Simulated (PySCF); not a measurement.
Several orderings of computed values.

Each SMILES stands for a single optimised conformer of the isolated species, non-relativistic unless stated; the electronic structure was computed with PySCF and density fitting.

The conformers computed, where there is a choice (atom-mapped SMILES and torsion angles):
- `[CH2:1]=[CH:2][P:3]1[CH:4]=[C:5]1[C:6]([F:7])([F:8])[F:9]`: C1–C2–P3–C4 -157°, C4–C5–C6–F7 -114°
- `[BH2:1][GeH2:2][B:3]([F:4])[F:5]`: B1–Ge2–B3–F4 83°
- `[SiH3:1][O:2][SiH2:3][NH:4][GeH3:5]`: Si1–O2–Si3–N4 -15°, O2–Si3–N4–Ge5 89°

(1) Rank by dipole moment, highest first (PBE0/def2-SVPD at PBE0-D3(BJ)/def2-SVP geometries).
A. `O([SiH3])[SiH2][NH][GeH3]`
B. `[BH3-][NH+](C)C`
C. `C=CP1C=C1C(F)(F)F`
D. `[BH2][GeH2][B](F)F`

(2) By how much do the two ends of that ranking differ?

(3) Rank by lowest triplet excitation (Tamm–Dancoff), lowest first (TDA PBE0/def2-SVPD at PBE0-D3(BJ)/def2-SVP geometries).
A. `[BH2][GeH2][B](F)F`
B. `[SiH3]O[SiH2][NH][GeH3]`
C. `[BH3-][NH+](C)C`
D. `FC(F)(F)C1=CP1C=C`

(4) Rank by static isotropic polarisability, highest first (PBE0/def2-SVPD at PBE0-D3(BJ)/def2-SVP geometries).
A. `[BH2][GeH2][B](F)F`
B. `C=CP1C=C1C(F)(F)F`
C. `[BH3-][NH+](C)C`
D. `[SiH3]O[SiH2][NH][GeH3]`

(5) Rank by HOMO–LUMO gap, lowest first (PBE0/def2-SVPD at PBE0-D3(BJ)/def2-SVP geometries).
A. `C=CP1C=C1C(F)(F)F`
B. `[BH3-][NH+](C)C`
C. `[SiH3]O[SiH2][NH][GeH3]`
D. `[BH2][GeH2][B](F)F`

(6) By how much do the two ends of that ranking differ?

(7) Rank by lowest singlet excitation, highest first (TDDFT PBE0/def2-SVPD at PBE0-D3(BJ)/def2-SVP geometries).
A. `[BH2][GeH2][B](F)F`
B. `C=CP1C=C1C(F)(F)F`
C. `[BH3-][NH+](C)C`
D. `[SiH3]O[SiH2][NH][GeH3]`

(8) By how much do the two ends of that ranking differ?

(9) Rank by electronic spatial extent ⟨r²⟩ about the centre of nuclear charge, lowest first (PBE0/def2-SVPD at PBE0-D3(BJ)/def2-SVP geometries).
A. `[BH3-][NH+](C)C`
B. `C=CP1C=C1C(F)(F)F`
C. `O([SiH2][NH][GeH3])[SiH3]`
D. `[BH2][GeH2][B](F)F`

(10) By how much do the two ends of that ranking differ?

## Answers

(1) B (5.16 D), C (2.43 D), A (1.49 D), D (1.16 D).

(2) By 4.00 D, between `[BH3-][NH+](C)C` and `[BH2][GeH2][B](F)F`.

(3) A (3.26 eV), D (3.67 eV), B (5.82 eV), C (6.59 eV).

(4) D (93.7 au), B (86.4 au), A (63.1 au), C (54.6 au).

(5) D (5.71 eV), A (5.84 eV), C (7.52 eV), B (7.81 eV).

(6) By 2.10 eV, between `[BH3-][NH+](C)C` and `[BH2][GeH2][B](F)F`.

(7) C (6.70 eV), D (6.19 eV), B (4.53 eV), A (4.16 eV).

(8) By 2.54 eV, between `[BH3-][NH+](C)C` and `[BH2][GeH2][B](F)F`.

(9) A (350 bohr²), D (715 bohr²), C (1480 bohr²), B (1538 bohr²).

(10) By 1188 bohr², between `C=CP1C=C1C(F)(F)F` and `[BH3-][NH+](C)C`.

Run times: 4 timed runs behind this (TDDFT PBE0/def2-SVPD; inputs of 9 to 14 atoms) took 28 s to 3.1 min of wall time each, on one thread of AMD EPYC 7B13 or Arm Neoverse V2 (where recorded). Some hosts were shared with other jobs, which can slow a run.
